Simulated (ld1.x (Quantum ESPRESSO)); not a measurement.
## Transferability test, PAW potential for Nd

| Item | Value |
| --- | --- |
| Element | neodymium |
| Generator | ld1.x (Quantum ESPRESSO) 7.5 |
| Type | PAW |
| Functional | PBE |
| Relativity | fully relativistic |
| Frozen core | [Kr] 4d10 |
| Valence charge | 14 |
| Reference configuration | 4f4 5s2 5p6 5d0 6s1.5 6p0 (charge +0.5) |
| Partial waves | 5s (bound): rcut 1.90, rcutus 2.05 bohr; 6s (bound): rcut 1.90, rcutus 2.05 bohr; 5p (bound): rcut 2.40, rcutus 2.85 bohr; 6p (bound, empty): rcut 2.40, rcutus 2.85 bohr; 5d (bound, empty): rcut 3.70, rcutus 3.90 bohr; 5d channel at 2.3 Ry: rcut 3.70, rcutus 3.90 bohr; 4f (bound): rcut 1.55, rcutus 1.65 bohr; 4f channel at 0.05 Ry: rcut 1.55, rcutus 1.65 bohr |
| Local potential | all-electron potential smoothed inside 3.55 bohr (lloc = -2) |
| Core correction | a·sin(br)/r model core inside 1.05 bohr |
| Augmentation charge | BESSEL, radius 1.60 bohr |

Open shells are filled in proportion to 2j + 1 (rel_dist='average').

Energies are relative to the spin-unpolarised reference configuration 4f4 5s2 5p6 5d0 6s1.5 6p0; without spin polarisation the order of configurations can differ from experiment. Not all tests gave a result: test run stopped at test 4 of 7 (negative rho).

| valence configuration | charge | ΔE all-electron (eV) | error AE − PS (meV) |
| --- | --- | --- | --- |
| 4f4 5s2 5p6 5d0 6s2 6p0 | 0 | -2.312 | 0.0 |
| 4f4 5s2 5p6 5d0 6s1 6p0 | +1 | 3.487 | 0.0 |
| 4f4 5s2 5p6 5d0 6s0 6p0 | +2 | 14.273 | -0.8 |

Levels in the configuration 4f4 5s2 5p6 5d0 6s0 6p0:

```tsv
level	all-electron (eV)	pseudo (eV)
4f j=5/2	-14.795	-14.756
4f j=7/2	-14.386	-14.348
5s j=1/2	-53.362	-53.359
5p j=1/2	-37.100	-37.098
5p j=3/2	-34.046	-34.046
```

The ghost test of this file was not conclusive.

The calculation behind this took 4.3 s of wall time on one thread (processor not recorded).
